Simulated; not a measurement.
Nd+, 59 electrons, occupied as [Kr] 4d10 4f6 5s2 5p4 6s1 (not the ground configuration).

Calculated with a radial shooting solver on a logarithmic mesh with Libxc functionals: scalar-relativistic Kohn-Sham, PBE, spin-polarised, spherical densities, finite nucleus; open shells are filled with parallel spins first (spin-orbit coupling, left out, can overturn this in heavy ions); Fermi nuclear charge, rms radius 4.9123 fm.

Energy parts (eV):
total: -261827.37
kinetic: 278634.34
electron-nucleus: -635821.47
Hartree: 101416.20
exchange-correlation: -6056.45

Orbitals (lengths in bohr, moments of r in powers of bohr; r(max) is where P^2 peaks; r(90%) holds 90 % of the orbital's charge):
\begin{tabular}{lrrrr}
orbital & occ. & eigenvalue (eV) & r(90%) & r(max) \\ \hline
1s up & 1 & -43400.28 & 0.0426 & 0.01510 \\
1s down & 1 & -43400.16 & 0.0426 & 0.01510 \\
2s up & 1 & -7020.530 & 0.156 & 0.08549 \\
2s down & 1 & -7020.463 & 0.156 & 0.08549 \\
2p up & 3 & -6276.631 & 0.145 & 0.06892 \\
2p down & 3 & -6276.530 & 0.145 & 0.06892 \\
3s up & 1 & -1522.859 & 0.391 & 0.2437 \\
3s down & 1 & -1521.467 & 0.390 & 0.2437 \\
3p up & 3 & -1288.181 & 0.396 & 0.2387 \\
3p down & 3 & -1286.782 & 0.396 & 0.2386 \\
3d up & 5 & -962.4788 & 0.377 & 0.1960 \\
3d down & 5 & -961.3793 & 0.377 & 0.1959 \\
4s up & 1 & -304.4437 & 0.875 & 0.5657 \\
4s down & 1 & -300.5987 & 0.874 & 0.5655 \\
4p up & 3 & -227.8584 & 0.941 & 0.5908 \\
4p down & 3 & -223.9537 & 0.939 & 0.5905 \\
4d up & 5 & -119.1029 & 1.08 & 0.6208 \\
4d down & 5 & -115.0408 & 1.07 & 0.6200 \\
5s up & 1 & -47.1257 & 2.14 & 1.333 \\
5s down & 1 & -42.4045 & 2.17 & 1.337 \\
5p up & 3 & -29.0546 & 2.54 & 1.515 \\
5p down & 1 & -24.7686 & 2.63 & 1.530 \\
6s up & 1 & -8.8909 & 5.64 & 3.479 \\
5d up & 0 & -8.4065 & 4.32 & 2.160 \\
4f up & 6 & -6.1674 & 2.35 & 0.6848 \\
6p up & 0 & -5.6885 & 7.14 & 4.327 \\
\end{tabular}

The highest occupied level is 4f up at -6.167 eV. The configuration is held as typed, so some empty levels lie below it. Summed over all electrons, <r^2> = 61.23 bohr^2, which gives a Langevin (diamagnetic) susceptibility term of -48.5 x 10^-6 cm^3/mol.

Run time: the run behind this took 0.33 s of wall time on one thread (processor not recorded).
